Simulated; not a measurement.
Reaction (ligand exchange at a Zn–C bond): `C[CH2][Zn][OH]` + NH₃ → `[NH2][Zn][OH]` + `CC`

Isolated molecules relaxed with PBE0-D4/def2-TZVP; ΔE leaves out vibrations. CCSD(T)/CBS adds triple-zeta CCSD(T) − MP2 to the extrapolated MP2 energy (def2 sets, frozen cores). This one scheme is used for every species. Functionals use def2-TZVPP. B3LYP here is the variant with VWN-RPA as its local correlation; programs differ in this. HSE06 is defined as in plane-wave codes. Scalar relativity is left out up to krypton. One conformer a species, not always the lowest.

`C[CH2][Zn][OH]`:

Cartesian coordinates in Å:
```
C 1.123 -0.018 0.990
C 0.049 -0.798 0.235
Zn -1.111 0.265 -0.888
O -2.276 1.215 -1.845
H 0.691 0.734 1.656
H 1.738 -0.679 1.609
H 1.800 0.507 0.312
H 0.511 -1.563 -0.398
H -0.591 -1.341 0.938
H -1.933 1.678 -2.611
```

NH₃:

Z-matrix (Å, degrees):
```
N
H 1 1.013
H 1 1.013 2 107.1
H 1 1.013 2 107.1 3 -114.5
```

`[NH2][Zn][OH]`:

```xyz
6

N     1.196   -0.077   -0.799
Zn   -0.339   -0.203    0.150
O    -1.849   -0.562    1.005
H     2.034    0.115   -0.266
H     1.181    0.557   -1.587
H    -2.223    0.170    1.497
```

`CC`:

Z-matrix (Å, degrees):
```
C
C 1 1.519
H 1 1.093 2 111.4
H 1 1.093 2 111.4 3 120.0
H 1 1.093 2 111.4 3 -120.0
H 2 1.093 1 111.4 3 180.0
H 2 1.093 1 111.4 3 -60.0
H 2 1.093 1 111.4 3 60.0
```

```
          level  ΔE (kJ/mol)  difference from CCSD(T)/CBS
      revPBE-D4        -29.8                          6.5
       B3LYP-D4        -34.9                          1.4
     r2SCAN0-D4        -36.0                          0.3
       HSE06-D4        -32.3                          4.0
   CAM-B3LYP-D4        -38.5                         -2.2
           PBE0        -33.7                          2.6
        r2SCAN0        -36.6                         -0.3
          HSE06        -33.8                          2.5
CCSD/def2-TZVPP        -38.2                         -1.9
 CCSD/CBS(def2)        -38.2                         -1.9
    CCSD(T)/CBS        -36.3                            0
```

Problem. What do rigid-rotor, harmonic-oscillator terms from PBE0-D4/def2-TZVP frequencies (298.15 K, 1 bar) make of the CCSD(T)/CBS value? (An estimate is asked.)

Solution. The program gave: ΔZPE = +1.9 kJ/mol, ΔH = -36.6 kJ/mol, ΔS = -14 J/(mol·K), ΔG = -32.5 kJ/mol. Modes under 50 cm⁻¹ make the entropy rough.

Largest T1 diagnostic among the species: 0.017.

Leaving LDA and LC-ωPBE aside and taking each functional with its dispersion term where it has one, the values, not all of them listed here, spread over 8.8 kJ/mol, from B2PLYP to revPBE-D4. From BLYP to BHLYP (50 % exact exchange), in def2-TZVPP and without D4, ΔE moves by −4.5 kJ/mol.

CCSD(T)/CBS has its own doubt, a few kJ/mol, so smaller differences from it don't rank the levels.

Wall times of runs on species here (4 to 10 atoms): revPBE-D4/def2-TZVPP single point (4 runs), 0.56 to 1.9 s each on 2 to 4 threads; PBE-D4/def2-TZVPP single point (4 runs), 0.75 to 2.6 s each on 2 to 4 threads; CAM-B3LYP-D4/def2-TZVPP single point (4 runs), 0.56 to 3.5 s each on 2 to 4 threads; LC-wPBE/def2-TZVPP single point (3 runs), 0.75 to 2.7 s each on 2 to 4 threads; CCSD(T)/def2-TZVPP single point (2 runs), 1.6 to 6 s each on 2 threads; PBE0-D4/def2-TZVP vibrational analysis (4 runs), 7.5 s to 2.2 min each on 2 to 4 threads. They ran on AMD EPYC 7R13 or Intel Xeon Platinum 8175M (where recorded). Some hosts were shared with other jobs. The program was a development build.
